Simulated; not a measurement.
Reactions of CH7NSi, SMILES `C[SiH2]N`.

Program: an electronic-structure code. Geometries: PBE0-D4/def2-TZVP. ΔE: electronic, gas phase. CCSD(T)/CBS is the MP2 limit (def2-TZVPP, def2-QZVPP) plus CCSD(T) − MP2 in def2-TZVPP, frozen cores. This one scheme is used for every species. No spin–orbit coupling; open shells (•) take unrestricted orbitals. def2 core potentials past Kr. For Te outer-core shells are correlated without core-valence functions, which leaves a few kJ/mol of doubt a bond. Each species was taken in one conformer, which may not be the lowest.

Q: Order these by ΔE at CCSD(T)/CBS, lowest first. (An estimate is asked.)
A. `C[SiH2]N` + `OC(F)F` → `N[SiH2]C(O)(F)F` + CH₄
B. `C[SiH2]N` + `[CH3]`• → `C[SiH]N`• + CH₄
C. `C[SiH2]N` + `O[SiH2]S` → `N[SiH2][SiH](O)S` + CH₄
D. `C[SiH2]N` + `CB(O)S` → `CSB(C)O` + `N[SiH3]`
E. `C[SiH2]N` + H₂Te → `C[SiH2][TeH]` + NH₃
F. `C[SiH2]N` + `N=C(F)S` → `N=C(F)S[SiH2]N` + CH₄
G. `C[SiH2]N` + `O=C[SiH](O)O` → `CO[SiH](O)C=O` + `N[SiH3]`
H. `C[SiH2]N` + `OCO` → `C[SiH2]OCO` + NH₃

A: F (-17.8 kcal/mol), B (-15.7 kcal/mol), H (-10.9 kcal/mol), E (-5.0 kcal/mol), C (+1.0 kcal/mol), A (+3.8 kcal/mol), D (+13.3 kcal/mol), G (+24.3 kcal/mol).

Largest T1 diagnostic: 0.014, for `O=C[SiH](O)O`.

Wall times of runs on species here (3 to 13 atoms): PBE0-D4/def2-TZVPP single point (20 runs), 0.25 to 5.5 s each; PBE0-D4/def2-TZVP vibrational analysis (15 runs), 1.5 s to 6.3 min each. They ran on 2 to 4 threads of various AMD EPYC and Arm Neoverse processors (where recorded). Some hosts were shared, and the program was a development build.
